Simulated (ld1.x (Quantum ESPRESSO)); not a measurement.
Configuration tests for Po (ultrasoft)

* Element: Po (Z = 84)
* Generator: ld1.x (Quantum ESPRESSO) 7.5
* Type: ultrasoft
* Functional: PBE
* Relativity: fully relativistic
* Frozen core: [Xe] 4f14 5d10
* Valence charge: 6
* Reference configuration: 6s2 6p4
* Partial waves: 6s (bound): rcut 1.55, rcutus 1.75 bohr; 6s channel at -0.6 Ry: rcut 1.55, rcutus 1.75 bohr; 6p (bound): rcut 2.10, rcutus 2.25 bohr; 6p channel at -0.05 Ry: rcut 2.10, rcutus 2.25 bohr; 6d channel at 0.4 Ry: rcut 1.65, rcutus 2.15 bohr; 6d channel at 0.8 Ry: rcut 1.65, rcutus 2.15 bohr
* Local potential: all-electron potential smoothed inside 1.55 bohr (lloc = -2)
* Core correction: none
* Augmentation charge: built from norm-conserving waves at rcut, not smoothed further

Open shells are filled in proportion to 2j + 1 (rel_dist='average').

Energies are relative to the spin-unpolarised reference configuration 6s2 6p4; without spin polarisation the order of configurations can differ from experiment.

```json
{"valence configuration": "6s2 6p3", "charge": "+1", "ΔE all-electron (eV)": "9.386", "error AE − PS (meV)": "-3.4"}
{"valence configuration": "6s2 6p1", "charge": "+3", "ΔE all-electron (eV)": "52.331", "error AE − PS (meV)": "-32"}
{"valence configuration": "6s2 6p4.3", "charge": "-0.3", "ΔE all-electron (eV)": "-1.437", "error AE − PS (meV)": "0.0"}
{"valence configuration": "6s2 6p3.5", "charge": "+0.5", "ΔE all-electron (eV)": "3.772", "error AE − PS (meV)": "-0.7"}
{"valence configuration": "6s1 6p4", "charge": "+1", "ΔE all-electron (eV)": "21.251", "error AE − PS (meV)": "-4.1"}
{"valence configuration": "6s2 6p0", "charge": "+4", "ΔE all-electron (eV)": "87.214", "error AE − PS (meV)": "+41"}
```

(1) What are ΔE and the potential's error for 6s2 6p2?

Note: ghost state, extra bound levels that the all-electron valence spectrum of the same l lacks: d3/2 at -1.45 eV. A true bound ghost makes a file unfit for plane-wave use.

## Answers

(1) ΔE = 26.583 eV all-electron; the error (AE − PS) is -18 meV.

Timing: the run behind this needed 2 s of wall time on one thread (processor not recorded).
